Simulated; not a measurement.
Results of a calculation; reference values are marked as such.
Species: Bh10+. Configuration: [Rn] 5f10.5 6d0.5 (fractional occupations, a model configuration). Level of theory: Dirac Kohn-Sham, PBE, spin-unpolarised, spherical densities, point nucleus; open shells are shared between the two j in proportion to 2j + 1 (a radial shooting solver on a logarithmic mesh with Libxc functionals).

Normalised radial functions P(r) = r R(r) (large component), r in bohr:

```
   r/bohr * 7p1/2 (the largest magnitude, 0.866, reaches the edge; | marks zero)
0.0009966                             |*
 0.001351                             |*
 0.001816                             |*
 0.002461                             |*
 0.003336                             | *
 0.004485                             | *
 0.006078                             |  *
 0.008171                             |  *
  0.01107                             |   *
  0.01501                             |   *
  0.02018                             |   *
  0.02735                             |  *
  0.03677                             |*
  0.04983                          *  |
  0.06753                       *     |
   0.0908                        *    |
   0.1231                             |*
   0.1668                             |      *
   0.2242                             |     *
   0.3039                        *    |
   0.4086                  *          |
   0.5537                            *|
   0.7504                             |              *
    1.009                             |            *
    1.367                    *        |
    1.853  *                          |
    2.491       *                     |
    3.377                      *      |
     4.54                            *|
    6.153                             *
```

7p1/2 (empty): eigenvalue -103.90 eV, 5 radial nodes at r = 0.0393, 0.119, 0.270, 0.568, 1.22 bohr, <r> = 2.02 bohr, 90 % of the charge inside 2.79 bohr.

Time and hardware: the run behind this took 0.32 s of wall time on one thread (processor not recorded).
